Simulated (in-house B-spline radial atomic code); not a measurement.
Orbital energies and mean radii along the 73-electron series, configuration 1s2 2s2 2p6 3s2 3p6 3d10 4s2 4p6 4d10 4f14 5s2 5p6 5d3/2(4) 5d5/2(1). The effective charge is n√(-2ε), a non-relativistic measure. Computed with a radial B-spline atomic code at the basis-set limit: Dirac-Hartree-Fock, jj configuration that fills j = l - 1/2 first, finite nuclei.

```tsv
ion	Z	energy of 4f5/2 (Eh)	mean radius of 4f5/2 (bohr)	energy of 5p3/2 (Eh)	mean radius of 5p3/2 (bohr)	energy of 4d5/2 (Eh)	mean radius of 4d5/2 (bohr)	effective charge of 4f5/2
Ac16+	89	-23.219	0.37182	-16.71	0.78883	-35.238	0.37952	27.258
Th17+	90	?	?	?	?	?	?	?
Pa18+	91	-27.258	0.35532	-19.494	0.75116	-39.827	0.36619	29.534
U19+	92	?	?	?	?	?	?	?
Np20+	93	-31.562	0.34035	-22.458	0.71712	-44.68	0.35373	31.78
Pu21+	94	-33.813	0.33336	-24.007	0.70128	-47.206	0.34779	32.894
Am22+	95	-36.128	0.32668	-25.601	0.68617	-49.797	0.34205	34.002
```

Question: Fill in the row of Th17+.

Answer: energy of 4f5/2 (Eh): -25.206; mean radius of 4f5/2 (bohr): 0.36336; energy of 5p3/2 (Eh): -18.079; mean radius of 5p3/2 (bohr): 0.7695; energy of 4d5/2 (Eh): -37.499; mean radius of 4d5/2 (bohr): 0.37274; effective charge of 4f5/2: 28.4.

Question: Fill in the row of U19+.

Answer: energy of 4f5/2 (Eh): -29.377; mean radius of 4f5/2 (bohr): 0.34766; energy of 5p3/2 (Eh): -20.954; mean radius of 5p3/2 (bohr): 0.73372; energy of 4d5/2 (Eh): -42.221; mean radius of 4d5/2 (bohr): 0.35985; effective charge of 4f5/2: 30.661.

Question: How does the screening of 4f5/2 change?

Answer: Z less the effective charge goes from 61.74 at Z = 89 to 61.00 at Z = 95; as the effective charge is taken from the energy by the non-relativistic formula, relativistic binding enters this too.

Run times: 7 timed runs behind this needed 0.95 to 1.4 s of wall time each (median 1.3 s), on one thread (processor not recorded).
